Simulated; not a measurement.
Basis-set extrapolation for C$_{2}$H$_{2}$BF, SMILES `C#CBF` (PBE0-D4/def2-TZVP geometry, frozen core). Multiplicity 1, RHF reference.

```csv
,def2-TZVPP,def2-QZVPP
HF,-201.104313,-201.113055
MP2 correlation,-0.639226,-0.688910
CCSD(T) correlation,-0.682987,not run
```

Energies in hartree. Use E(X) = E(∞) + A·exp(−7.88·√X) for Hartree–Fock and E(X) = E(∞) + B·X^(−2.97) for correlation, with X = 3 and 4, and add CCSD(T) minus MP2 of the smaller set to the MP2 limit.

Problem. What is the CCSD(T) energy at the basis-set limit?

Solution. HF limit: -201.113055 + (-0.008742) × 0.13774 = -201.11426. MP2 limit: -0.688910 + (-0.049684) × 0.74074 = -0.72571. Higher-order term: -0.682987 − (-0.639226) = -0.04376. Total: -201.88373 hartree, 253.2 kJ/mol below CCSD(T)/def2-TZVPP.

Wall times of runs on this molecule (6 atoms): PBE0-D4/def2-TZVPP single point, 1.3 s; PBE0-D4/def2-TZVP vibrational analysis, 37 s. They ran on 2 threads (processor not recorded). The program was a development build.
